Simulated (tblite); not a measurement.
Start geometry of `Fc1nc[c]cn1` [radical] from a force field or distance geometry (Å):
```
atom  x, y, z in Å
F1     2.6111   -0.2629    0.0585
C2     1.2538   -0.1035   -0.1761
N3     0.7521    1.1239   -0.3078
C4    -0.5886    1.2505   -0.5415
C5    -1.4014    0.1198   -0.6019
C6    -0.7999   -1.1102   -0.4528
N7     0.5264   -1.2284   -0.2335
H8    -0.9717    2.2437   -0.6413
H9    -1.3683   -2.0270   -0.4977
```

Question: What comes out of this run: GFN2-xTB geometry optimisation, gas phase in tblite 0.8.0?

Answer: 
```
atom  x, y, z in Å
F1     2.5017   -0.2258    0.0363
C2     1.2000   -0.1079   -0.1795
N3     0.7483    1.1204   -0.3124
C4    -0.5588    1.2487   -0.5281
C5    -1.3333    0.1216   -0.5966
C6    -0.7872   -1.1253   -0.4487
N7     0.5219   -1.2338   -0.2342
H8    -0.9323    2.2559   -0.6376
H9    -1.3466   -2.0479   -0.4934
```

The energy falls by 5.7 kcal/mol over 12 L-BFGS steps, the largest force on an atom goes from 2.40 to 0.006 eV/Å, and the atoms move by 0.053 Å rms after alignment. The bond that changes most is F1–C2 (ends: fluorine bonded to C; carbon bonded to F and 2 N), which shortens by 0.062 Å. Bonds longer at the end by more than 0.005 Å: 1 of 9; shorter: 7. Among the angles that change most is N3–C2–N7, from 124.4° to 128.2°. Rotational constants go from 6150, 2781, 1915 to 6103, 3028, 2024 MHz. The orientation of the end geometry is arbitrary; only internal coordinates are fixed.

Its GFN2-xTB frequencies are all real (lowest 209 cm⁻¹).

These are computed values.

Wall-clock times with 9 atoms in the input: GFN2-xTB geometry optimisation, 0.05 s; GFN2-xTB harmonic vibrations run, 0.16 s. They ran on one thread of Arm Neoverse V1. This isn't a like-for-like benchmark. The hosts were shared with other jobs, which can slow a run.
